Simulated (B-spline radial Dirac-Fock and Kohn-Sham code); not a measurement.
**Electron momentum distribution of U⁶⁶⁺: Compton profiles**

System: uranium as U⁶⁶⁺, configuration [Ar] 3d8.

The run's input, task.json:

```json
{"items": [{
  "Z": 92,
  "q": 66,
  "cfg": [[1, 0, 2], [2, 0, 2], [2, 1, 6], [3, 0, 2], [3, 1, 6], [3, 2, 8]],
  "A": 238,
  "rrms": 5.8571,
  "do": ["scatter"],
  "s": [0.0, 0.05, 0.1, 0.15, 0.2, 0.25, 0.3, 0.35, 0.4, 0.45, 0.5, 0.6, 0.7, 0.8, 0.9, 1.0, 1.1, 1.2, 1.4, 1.6, 1.8, 2.0, 2.5, 3.0, 3.5, 4.0, 5.0, 6.0],
  "pz": [0, 0.1, 0.2, 0.3, 0.4, 0.5, 0.6, 0.8, 1.0, 1.2, 1.4, 1.6, 1.8, 2.0, 2.5, 3.0, 4.0, 5.0, 7.0, 10.0, 15.0, 20.0, 30.0, 40.0, 60.0, 100.0],
  "hv_scatter": [1000, 2000, 10000, 17479.3, 30000, 50000, 100000, 500000]
}]}
```

Launch: `python xray_run.py task.json out`

The computed values come from a radial atomic solver: the impulse approximation on relativistic Hartree-Fock (Dirac-Fock) wave functions, averaged over the configuration. pz is in atomic units of momentum; subshell profiles are per electron, for a selection of subshells; open shells are spread over both j values by their weights.

| pz | J total | J 3s1/2 | J 3p3/2 | J 3d5/2 |
| --- | --- | --- | --- | --- |
| 0 | 0.6627 | 0.0557 | 0.0359 | 0.0239 |
| 1 | 0.6608 | 0.0548 | 0.0359 | 0.0239 |
| 1.2 | 0.6600 | 0.0545 | 0.0359 | 0.0239 |
| 1.4 | 0.6590 | 0.0540 | 0.0359 | 0.0239 |
| 1.6 | 0.6579 | 0.0535 | 0.0359 | 0.0239 |
| 1.8 | 0.6566 | 0.0530 | 0.0359 | 0.0239 |
| 2 | 0.6552 | 0.0524 | 0.0359 | 0.0239 |
| 2.5 | 0.6510 | 0.0506 | 0.0358 | 0.0239 |
| 3 | 0.6458 | 0.0485 | 0.0357 | 0.0239 |
| 4 | 0.6327 | 0.0436 | 0.0353 | 0.0238 |
| 5 | 0.6158 | 0.0381 | 0.0345 | 0.0238 |
| 7 | 0.5719 | 0.0267 | 0.0315 | 0.0236 |
| 10 | 0.4873 | 0.0133 | 0.0239 | 0.0225 |
| 15 | 0.3381 | 0.00510 | 0.0101 | 0.0178 |
| 20 | 0.2240 | 0.00462 | 0.00332 | 0.0113 |
| 30 | 0.1042 | 0.00250 | 0.00173 | 0.00319 |
| 40 | 0.05377 | 0.000647 | 0.00135 | 0.000788 |
| 60 | 0.01868 | 0.000148 | 0.000383 | 5.98e-05 |
| 100 | 0.004529 | 9.03e-05 | 2.82e-05 | 1.16e-06 |

J(0) = 0.6627. The 3p3/2 subshell gives the largest part, 22 %.

Mean momentum ⟨p⟩ by subshell (a.u.): 1s1/2 111, 2s1/2 39.7, 2p1/2 51.5, 2p3/2 41.5, 3s1/2 20.5, 3p1/2 24.2, 3p3/2 21.4, 3d3/2 25.5, 3d5/2 24.6.
